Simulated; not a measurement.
Species: Bh102+. Configuration: [He] 2s2 2p1. Method: Dirac Kohn-Sham, PBEsol, spin-unpolarised, spherical densities, finite nucleus; open shells are shared between the two j in proportion to 2j + 1; Fermi nuclear charge, rms radius 5.97 fm (estimated from 0.836 A^(1/3) + 0.57 fm); computed with a radial shooting solver on a logarithmic mesh with Libxc functionals.

Normalised radial functions P(r) = r R(r) (large component), r in bohr:

r            2s1/2
0.0006419   1.4740
0.0007122   1.5605
0.0007903   1.6499
0.0008769   1.7418
0.0009808   1.8432
0.001088    1.9391
0.001208    2.0360
0.00134     2.1330
0.001487    2.2294
0.00165     2.3237
0.001831    2.4148
0.002031    2.5008
0.002254    2.5799
0.002501    2.6497
0.002775    2.7077
0.003079    2.7510
0.003444    2.7773
0.003821    2.7790
0.00424     2.7546
0.004705    2.6999
0.005221    2.6105
0.005793    2.4816
0.006428    2.3090
0.007132    2.0883
0.007914    1.8160
0.008781    1.4895
0.009744    1.1074
0.01081     0.6702
0.012       0.1806
0.01342    -0.3989
0.01489    -0.9760
0.01652    -1.5777
0.01833    -2.1878
0.02034    -2.7861
0.02257    -3.3497
0.02504    -3.8533
0.02779    -4.2712
0.03083    -4.5791
0.03421    -4.7565
0.03796    -4.7892
0.04212    -4.6722
0.04674    -4.4112
0.05228    -3.9891
0.05801    -3.4964
0.06437    -2.9446
0.07142    -2.3748
0.07925    -1.8268
0.08794    -1.3345
0.09758    -0.9210
0.1083     -0.5970
0.1201     -0.3612
0.1333     -0.2025
0.1479     -0.1043
0.1641     -0.0490
0.1836     -0.0193
0.2037     -0.0072
0.226      -0.0024
0.2508     -0.0007
0.2783     -0.0002
0.3088     0.0000
0.3426     0.0000

2s1/2: eigenvalue -47200 eV, 1 radial node at r = 0.0124 bohr, <r> = 0.0427 bohr, 90 % of the charge inside 0.0684 bohr.

Run time: the run behind this needed 0.06 s of wall time on one thread (processor not recorded).
